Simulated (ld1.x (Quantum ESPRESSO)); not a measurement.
## chlorine: PAW pseudisation with LDA (PZ), fully relativistic reference atom.

chlorine (Cl), PAW, made with ld1.x (Quantum ESPRESSO) 7.5 (LDA (PZ), fully relativistic). Core [Ne], reference 3s2 3p5. Waves: 3s (bound): rcut 0.85, rcutus 1.10 bohr; 3s channel at 0.2 Ry: rcut 0.85, rcutus 1.10 bohr; 3p (bound): rcut 0.35, rcutus 0.45 bohr; 3p channel at 0.35 Ry: rcut 0.35, rcutus 0.45 bohr. Local part: all-electron potential smoothed inside 0.85 bohr (lloc = -1). Core correction: a·sin(br)/r model core, default radius (ld1.x builds one for every PAW set, though the input has nlcc=.false.). Augmentation charge: PSQ, inside the norm-conserving radii.

Open shells are filled in proportion to 2j + 1 (rel_dist='average').

All-electron outer shells of the reference configuration (LDA (PZ), scalar-relativistic, ld1.x):

```json
{"shell": "2s", "level (eV)": "-251.73", "outermost node (bohr)": "0.12", "outermost maximum (bohr)": "0.36"}
{"shell": "2p", "level (eV)": "-191.63", "outermost node (bohr)": "–", "outermost maximum (bohr)": "0.30"}
{"shell": "3s", "level (eV)": "-20.69", "outermost node (bohr)": "0.56", "outermost maximum (bohr)": "1.27"}
{"shell": "3p", "level (eV)": "-8.70", "outermost node (bohr)": "0.53", "outermost maximum (bohr)": "1.43"}
```

**Question.** Does the generator finish with these settings?

**Answer.** No. ld1.x (Quantum ESPRESSO) 7.5 stopped with "new_paw_hamiltonian: negative rho": the spherical valence density built from the smooth waves and the augmentation charge turned negative at some radius. The 3p radius of 0.45 bohr lies inside the outermost node of the all-electron wave at 0.53 bohr.

Run time: the calculation behind this lasted 0.15 s of wall time on one thread (processor not recorded).
